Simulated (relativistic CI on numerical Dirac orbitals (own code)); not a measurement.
**Energy levels of Po XXVII**

These numbers are calculated, not measured: Dirac-Coulomb-Breit CI, separate exchange-only KLI orbitals for each configuration, a model potential for QED, unscaled Slater integrals (own radial code, finite nucleus).

Configurations in the expansion (outside the closed core [Ar] 3d10): 4s²4p⁶4d¹⁰4f¹², 4s²4p⁶4d¹⁰4f¹¹5s, 4s²4p⁶4d¹⁰4f¹⁰5s², 4s²4p⁶4d⁹4f¹³, 4s²4p⁶4d¹⁰4f¹¹5p, 4s²4p⁶4d¹⁰4f¹⁰5s5p, 4s²4p⁶4d⁸4f¹⁴, 4s²4p⁶4d¹⁰4f¹⁰5p², 4s²4p⁶4d¹⁰4f¹⁰5s5d, 4s²4p⁶4d¹⁰4f¹¹5d, 4s²4p⁵4d¹⁰4f¹³, 4s²4p⁶4d⁹4f¹¹5s², 4s²4p⁶4d⁹4f¹²5s, 4s²4p⁶4d¹⁰4f¹¹5f, 4s²4p⁶4d¹⁰4f¹¹6s, 4s²4p⁶4d¹⁰4f¹¹6p, 4s²4p⁶4d⁹4f¹²5p, 4s4p⁶4d¹⁰4f¹³, 4s²4p⁶4d¹⁰4f¹¹5g, 4s²4p⁶4d⁸4f¹³5s, 4s²4p⁶4d¹⁰4f¹¹6d, 4s²4p⁴4d¹⁰4f¹⁴, 4s²4p⁶4d¹⁰4f¹¹7s, 4s²4p⁶4d¹⁰4f¹¹6g, 4s²4p⁵4d⁹4f¹⁴, 4s²4p⁵4d¹⁰4f¹²5s, 4p⁶4d¹⁰4f¹⁴, 4s4p⁶4d¹⁰4f¹¹5s², 4s4p⁶4d⁹4f¹⁴, 4s4p⁶4d⁹4f¹³5s, 4s4p⁶4d¹⁰4f¹²5s, 4s²4p⁴4d¹⁰4f¹³5s, 4s4p⁵4d¹⁰4f¹⁴, 4s4p⁶4d¹⁰4f¹²6s, 4s4p⁶4d¹⁰4f¹²7s. Levels of other configurations are missing.

```
No.     Configuration  Term  J  E (cm⁻¹)    %  Next component (%)        jj configuration (%)
 41  4s²4p⁶4d¹⁰4f¹¹5s   ³D°  3    812778   43              26 ⁵D°     4f5/2^5 4f7/2^6 5s (77)
 42  4s²4p⁶4d¹⁰4f¹¹5s   ³H°  6    813447   44              26 ³I°     4f5/2^4 4f7/2^7 5s (81)
 43  4s²4p⁶4d¹⁰4f¹¹5s   ³P°  1    816059   54              23 ¹P°     4f5/2^5 4f7/2^6 5s (95)
 44  4s²4p⁶4d¹⁰4f¹¹5s   ¹D°  2    817317   23              23 ³D°     4f5/2^5 4f7/2^6 5s (68)
 45  4s²4p⁶4d¹⁰4f¹¹5s   ³G°  5    818431   30              30 ³H°     4f5/2^4 4f7/2^7 5s (52)
 46  4s²4p⁶4d¹⁰4f¹¹5s   ³K°  6    820683   56              30 ³I°     4f5/2^5 4f7/2^6 5s (82)
 47  4s²4p⁶4d¹⁰4f¹¹5s   ³I°  7    822120   49              33 ¹K°     4f5/2^5 4f7/2^6 5s (92)
 48  4s²4p⁶4d¹⁰4f¹¹5s   ⁵I°  4    823906   34              20 ³G°     4f5/2^4 4f7/2^7 5s (67)
 49  4s²4p⁶4d¹⁰4f¹¹5s   ⁵G°  2    825016   37              24 ⁵D°     4f5/2^5 4f7/2^6 5s (85)
 50  4s²4p⁶4d¹⁰4f¹¹5s   ⁵D°  4    826330   64              20 ³G°     4f5/2^5 4f7/2^6 5s (82)
 51  4s²4p⁶4d¹⁰4f¹¹5s   ³D°  1    826679   41              23 ⁵F°     4f5/2^5 4f7/2^6 5s (70)
 52  4s²4p⁶4d¹⁰4f¹¹5s   ⁵F°  2    826888   23              21 ³D°     4f5/2^5 4f7/2^6 5s (58)
 53  4s²4p⁶4d¹⁰4f¹¹5s   ³I°  5    828089   44              26 ³G°     4f5/2^4 4f7/2^7 5s (88)
 54  4s²4p⁶4d¹⁰4f¹¹5s   ³G°  3    832066   26              19 ³F°     4f5/2^5 4f7/2^6 5s (79)
 55  4s²4p⁶4d¹⁰4f¹¹5s   ³H°  6    832700   39              24 ³I°     4f5/2^5 4f7/2^6 5s (87)
 56  4s²4p⁶4d¹⁰4f¹¹5s   ³I°  5    833227   57              17 ³H°     4f5/2^5 4f7/2^6 5s (90)
 57  4s²4p⁶4d¹⁰4f¹¹5s   ³L°  9    834611  100                        4f5/2^5 4f7/2^6 5s (100)
 58  4s²4p⁶4d¹⁰4f¹¹5s   ³D°  3    839080   50              21 ³G°     4f5/2^5 4f7/2^6 5s (42)
 59  4s²4p⁶4d¹⁰4f¹¹5s   ³L°  8    839959   57              42 ¹L°     4f5/2^5 4f7/2^6 5s (98)
 60  4s²4p⁶4d¹⁰4f¹¹5s   ³D°  3    845258   41              34 ⁵G°     4f5/2^4 4f7/2^7 5s (66)
 61  4s²4p⁶4d¹⁰4f¹¹5s   ³G°  4    849891   52              16 ⁵G°     4f5/2^4 4f7/2^7 5s (83)
 62  4s²4p⁶4d¹⁰4f¹¹5s   ³D°  2    850951   33              27 ¹D°     4f5/2^4 4f7/2^7 5s (81)
 63  4s²4p⁶4d¹⁰4f¹¹5s   ³G°  3    855013   48              22 ³F°     4f5/2^4 4f7/2^7 5s (85)
 64  4s²4p⁶4d¹⁰4f¹¹5s   ⁵D°  1    856200   33              26 ³D°     4f5/2^4 4f7/2^7 5s (72)
 65  4s²4p⁶4d¹⁰4f¹¹5s   ³P°  2    857129   29              17 ⁵D°     4f5/2^4 4f7/2^7 5s (70)
 66  4s²4p⁶4d¹⁰4f¹¹5s   ³H°  4    857156   79              11 ¹G°     4f5/2^5 4f7/2^6 5s (75)
 67  4s²4p⁶4d¹⁰4f¹¹5s   ³H°  5    859949   45              33 ¹H°     4f5/2^5 4f7/2^6 5s (77)
 68  4s²4p⁶4d¹⁰4f¹¹5s   ³I°  7    861753   50              24 ³K°     4f5/2^4 4f7/2^7 5s (87)
 69  4s²4p⁶4d¹⁰4f¹¹5s   ¹I°  6    863263   33              33 ³K°     4f5/2^4 4f7/2^7 5s (78)
 70  4s²4p⁶4d¹⁰4f¹¹5s   ³D°  2    874637   26              23 ⁵D°     4f5/2^4 4f7/2^7 5s (87)
 71  4s²4p⁶4d¹⁰4f¹¹5s   ³D°  1    874998   38              29 ¹P°     4f5/2^4 4f7/2^7 5s (88)
 72  4s²4p⁶4d¹⁰4f¹¹5s   ⁵D°  0    876442   84              16 ³P°     4f5/2^4 4f7/2^7 5s (97)
 73  4s²4p⁶4d¹⁰4f¹¹5s   ³H°  4    878333   44              21 ¹G°     4f5/2^3 4f7/2^8 5s (77)
 74  4s²4p⁶4d¹⁰4f¹¹5s   ³L°  7    879129   83              12 ¹K°     4f5/2^4 4f7/2^7 5s (94)
 75  4s²4p⁶4d¹⁰4f¹¹5s   ³H°  5    880757   25              25 ¹H°     4f5/2^3 4f7/2^8 5s (87)
 76  4s²4p⁶4d¹⁰4f¹¹5s   ³D°  3    882459   44              27 ⁵D°     4f5/2^4 4f7/2^7 5s (89)
 77  4s²4p⁶4d¹⁰4f¹¹5s   ¹L°  8    883529   53              35 ³L°     4f5/2^4 4f7/2^7 5s (90)
 78  4s²4p⁶4d¹⁰4f¹¹5s   ³F°  4    885518   61              16 ³G°     4f5/2^4 4f7/2^7 5s (83)
 79  4s²4p⁶4d¹⁰4f¹¹5s   ³D°  2    886958   51              15 ³F°     4f5/2^4 4f7/2^7 5s (75)
 80  4s²4p⁶4d¹⁰4f¹¹5s   ³D°  1    889223   63              23 ⁵D°     4f5/2^4 4f7/2^7 5s (85)
 81  4s²4p⁶4d¹⁰4f¹¹5s   ³H°  6    889958   49              30 ¹I°     4f5/2^4 4f7/2^7 5s (97)
 82  4s²4p⁶4d¹⁰4f¹¹5s   ³F°  3    890939   29              24 ³G°     4f5/2^4 4f7/2^7 5s (73)
 83  4s²4p⁶4d¹⁰4f¹¹5s   ¹H°  5    891983   41              34 ³I°     4f5/2^4 4f7/2^7 5s (93)
 84  4s²4p⁶4d¹⁰4f¹¹5s   ³G°  3    899750   75              13 ³F°     4f5/2^5 4f7/2^6 5s (80)
 85  4s²4p⁶4d¹⁰4f¹¹5s   ³G°  4    902390   59              26 ¹G°     4f5/2^5 4f7/2^6 5s (82)
 86  4s²4p⁶4d¹⁰4f¹¹5s   ³D°  1    926129   77               8 ¹P°     4f5/2^3 4f7/2^8 5s (80)
 87  4s²4p⁶4d¹⁰4f¹¹5s   ³D°  2    926555   39              24 ³F°     4f5/2^3 4f7/2^8 5s (78)
 88  4s²4p⁶4d¹⁰4f¹¹5s   ³G°  5    931188   83               8 ¹H°     4f5/2^4 4f7/2^7 5s (79)
 89  4s²4p⁶4d¹⁰4f¹¹5s   ³F°  2    932580   51              27 ¹D°     4f5/2^3 4f7/2^8 5s (48)
 90  4s²4p⁶4d¹⁰4f¹¹5s   ³F°  3    934610   37              36 ¹F°     4f5/2^5 4f7/2^6 5s (48)
 91  4s²4p⁶4d¹⁰4f¹¹5s   ¹G°  4    937179   61              27 ³G°     4f5/2^4 4f7/2^7 5s (75)
 92  4s²4p⁶4d¹⁰4f¹¹5s   ³F°  2    977835   89               4 ⁵G°     4f5/2^5 4f7/2^6 5s (49)
 93  4s²4p⁶4d¹⁰4f¹¹5s   ³F°  3    981639   64              26 ¹F°     4f5/2^5 4f7/2^6 5s (48)
 94  4s²4p⁶4d¹⁰4f¹¹5s   ³F°  4   1000078   90               4 ¹G°     4f5/2^4 4f7/2^7 5s (89)
 95  4s²4p⁶4d¹⁰4f¹¹5s   ¹F°  3   1007432   69              23 ³F°     4f5/2^4 4f7/2^7 5s (85)
 96  4s²4p⁶4d¹⁰4f¹¹5p    ⁵H  7   1138639   56               25 ³I          4f7/2^5 5p1/2 (89)
 97  4s²4p⁶4d¹⁰4f¹¹5p    ³K  8   1148169   46               26 ⁵I          4f7/2^5 5p1/2 (88)
 98  4s²4p⁶4d¹⁰4f¹¹5p    ³F  4   1172559   32               19 ⁵D          4f7/2^5 5p1/2 (97)
 99  4s²4p⁶4d¹⁰4f¹¹5p    ³G  5   1178332   29               19 ³H          4f7/2^5 5p1/2 (96)
100  4s²4p⁶4d¹⁰4f¹¹5p    ³G  5   1178973   38               20 ³H          4f7/2^5 5p1/2 (83)
101  4s²4p⁶4d¹⁰4f¹¹5p    ³H  6   1184840   24               19 ³I          4f7/2^5 5p1/2 (66)
102  4s²4p⁶4d¹⁰4f¹¹5p    ⁵H  6   1187952   41               19 ⁵I  4f5/2^5 4f7/2^6 5p1/2 (82)
103  4s²4p⁶4d¹⁰4f¹¹5p    ⁵K  7   1191164   40               29 ³K  4f5/2^5 4f7/2^6 5p1/2 (95)
104  4s²4p⁶4d¹⁰4f¹¹5p    ³P  1   1192464   26               23 ³D          4f7/2^5 5p1/2 (94)
105  4s²4p⁶4d¹⁰4f¹¹5p    ³F  2   1195162   24               20 ³D          4f7/2^5 5p1/2 (94)
106  4s²4p⁶4d¹⁰4f¹¹5p    ³H  4   1214329   27               14 ⁵D  4f5/2^5 4f7/2^6 5p1/2 (93)
107  4s²4p⁶4d¹⁰4f¹¹5p    ⁵K  5   1215011   23               23 ³I  4f5/2^5 4f7/2^6 5p1/2 (86)
108  4s²4p⁶4d¹⁰4f¹¹5p    ³D  2   1217193   31               24 ³P          4f7/2^5 5p1/2 (64)
109  4s²4p⁶4d¹⁰4f¹¹5p    ⁵G  3   1220132   27               19 ³F  4f5/2^5 4f7/2^6 5p1/2 (49)
110  4s²4p⁶4d¹⁰4f¹¹5p    ⁵F  5   1221453   20               17 ⁵H  4f5/2^5 4f7/2^6 5p1/2 (77)
```

Energies count from the lowest computed level; ° marks odd parity. Filled j subshells are mostly left out of the jj labels.

The mean weight of the leading LS term, summed over parents, in these 70 levels is 47 %, and that of the leading jj configuration (from the same eigenvectors) 80 %, so the LS labels are nominal.

At this charge transitions that keep the count of f electrons are usually good to a few per cent. Terms inside the open d or f shell come out too wide with unscaled integrals, by 10 to 20 % near the neutral atom and by less at high charge. Levels that differ in their count of f electrons can be misplaced by several ten thousand cm⁻¹, since the correlation energy of f electrons is missing or only estimated; rates across such gaps can be off by orders of magnitude.

LS names give the leading component of a level, which can be under half, so a name can repeat, a term be missing and a line seem to break the LS rules.

The run behind this needed 15 s on one thread (processor not recorded).
